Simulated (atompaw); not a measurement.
# Pseudopotential generation for Cu (Z = 29): PAW (atompaw), PBE, scalar-relativistic.

The input file (atompaw 4.2.0.5):

```
Cu 29
GGA-PBE scalarrelativistic loggrid 1500 logderivrange -10 5 376
4 4 3 0 0 0
4 0 1
4 1 0
0 0 0
c
c
v
v
c
v
v
v
2
1.45 1.35 1.25 1.10
n
n
y
3.75
n
bloechl besselshape
3 1 troulliermartins
PWSCFOUT
UPFDX 0.0125d0 UPFXMIN -7.d0 UPFZMESH 29.d0
END
```

Command:

```bash
atompaw < Cu.input > Cu.log
```

The program printed (summary file):

```
[... start of the log left out ...]

 Radial integration grid is logarithmic
 r0 =   2.8831811E-04 h =   8.3612251E-03   n =      1500 rmax =   8.0000000E+01

 Scalar relativistic calculation

 SCatom converged in   1 iterations
   nz     =  29.00
   delta  =       6.677647682876E-17

 Valence Electron Orbital energies:
  n  l      occupancy      energy
   3  0      2.0000000E+00 -8.4306053E+00
   4  0      1.0000000E+00 -3.3883346E-01
   3  1      6.0000000E+00 -5.3024977E+00
   4  1      0.0000000E+00 -5.1232740E-02
   3  2      1.0000000E+01 -3.7034877E-01

 Total energy
   Total                    :    -3309.69835494210020
   Valence                  :     -486.61144221567326

 PAW parameters:
       lmax =            2
         rc =    1.4576209869395274
        irc =         1021
   rc_shape =    1.3519380571328428
    rc_vloc =    1.2539160165281618
    rc_core =    1.1060801473847910

iter nodes cp cpmin cpmax 999 1 2.6049676E+00 1.9739791E+00 1.0000000E+02
iter nodes del 999 1 -0.70152098619039871
bsolv iter cp 1000 2.8475444442932658
iter nodes cp cpmin cpmax 1000 1 2.8475444E+00 1.9739791E+00 1.0000000E+02
iter nodes del 1000 1 -0.44418852694990024
terminating projector 1000
```

The run stopped because the iteration for the Blöchl projector did not settle.

The run took about 6 s on one core of a shared server CPU.
